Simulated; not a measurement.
trans-MoCpI(CO)2(phosphinine) (C₁₂H₁₀IMoO₂P), 27 atoms. Hardware: 2 threads of AMD EPYC 7R13 on a shared host and a share (18 GiB) of an NVIDIA H100 80GB HBM3.

In the def2 sets I, Mo take a core potential; there is no spin–orbit coupling. Correlated methods freeze 23 core orbitals; core or outer-core shells of I, Mo are correlated, in sets that lack core-valence functions. Single mean-field runs in def2-TZVP are fitted with def2-universal-jkfit.

**Question.** How many basis functions does each of these runs have, and roughly what does it cost? PBE-D4/def2-SVP, charge 0 singlet, relaxation, 6 steps; PBE-D4/def2-SVP, charge 0 singlet, energy, from earlier orbitals; HF/STO-3G, charge 0 singlet, energy; PBE0-D4/def2-TZVP, charge 0 singlet, energy, from earlier orbitals; LDA (SPW92)/def2-TZVP, charge 0 singlet, energy, from earlier orbitals; PBE0-D4/def2-SVP, charge 0 singlet, energy, from earlier orbitals; RPA@PBE/def2-TZVP, charge 0 singlet, energy, from earlier orbitals; r2SCAN-D4/def2-TZVP, charge 0 singlet, energy, from earlier orbitals; MP2/def2-TZVP, charge 0 singlet, energy, from earlier orbitals; PBE-D4/def2-TZVP, charge 0 singlet, energy and forces, from earlier orbitals.

**Answer.** Other jobs shared the machine, so times can vary by a factor of up to 3.

```json
{"run": "HF/STO-3G, charge 0 singlet, energy", "functions": "143", "fitting or Cholesky vectors": "1881", "wall time": "3 s", "peak host memory (GiB)": "0.83"}
{"run": "PBE0-D4/def2-TZVP, charge 0 singlet, energy, from earlier orbitals", "functions": "621", "fitting or Cholesky vectors": "1835", "wall time": "3.9 s", "peak host memory (GiB)": "1"}
{"run": "PBE-D4/def2-TZVP, charge 0 singlet, energy and forces, from earlier orbitals", "functions": "621", "fitting or Cholesky vectors": "1835", "wall time": "4.6 s", "peak host memory (GiB)": "1.1"}
{"run": "r2SCAN-D4/def2-TZVP, charge 0 singlet, energy, from earlier orbitals", "functions": "621", "fitting or Cholesky vectors": "1835", "wall time": "4.8 s", "peak host memory (GiB)": "1.1"}
{"run": "PBE-D4/def2-SVP, charge 0 singlet, energy, from earlier orbitals", "functions": "321", "fitting or Cholesky vectors": "3588", "wall time": "4.8 s", "peak host memory (GiB)": "1"}
{"run": "LDA (SPW92)/def2-TZVP, charge 0 singlet, energy, from earlier orbitals", "functions": "621", "fitting or Cholesky vectors": "1835", "wall time": "6 s", "peak host memory (GiB)": "1"}
{"run": "PBE0-D4/def2-SVP, charge 0 singlet, energy, from earlier orbitals", "functions": "321", "fitting or Cholesky vectors": "3688", "wall time": "7.5 s", "peak host memory (GiB)": "1"}
{"run": "RPA@PBE/def2-TZVP, charge 0 singlet, energy, from earlier orbitals", "functions": "621", "fitting or Cholesky vectors": "4351", "wall time": "11 s", "peak host memory (GiB)": "4.5"}
{"run": "MP2/def2-TZVP, charge 0 singlet, energy, from earlier orbitals", "functions": "621", "fitting or Cholesky vectors": "4351", "wall time": "12 s", "peak host memory (GiB)": "1.2"}
{"run": "PBE-D4/def2-SVP, charge 0 singlet, relaxation, 6 steps", "functions": "321", "fitting or Cholesky vectors": "3588", "wall time": "23 s", "peak host memory (GiB)": "1"}
```
